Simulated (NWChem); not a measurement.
|  | SMILES | formula | geometry optimised at |
|---|---|---|---|
| A | [OH2]->[Au][Br] | AuH2OBr | PBE0/def2-SVP |
| B | [CH3][GeH]([F])[F] | CH4F2Ge | PBE0/def2-SVP |
| C | [CH3][SnH]([F])[F] | CH4F2Sn | PBE0/def2-SVP |
| D | [OH2]->[AuH] | AuH3O | PBE0/def2-SVP |

Q: Rank by static isotropic polarisability, lowest first, as NWChem gives it at PBE0/def2-SVPD; def2 core potentials past Kr.

A: B (41.3 bohr³), D (45.1 bohr³), C (49.6 bohr³), A (62.5 bohr³)
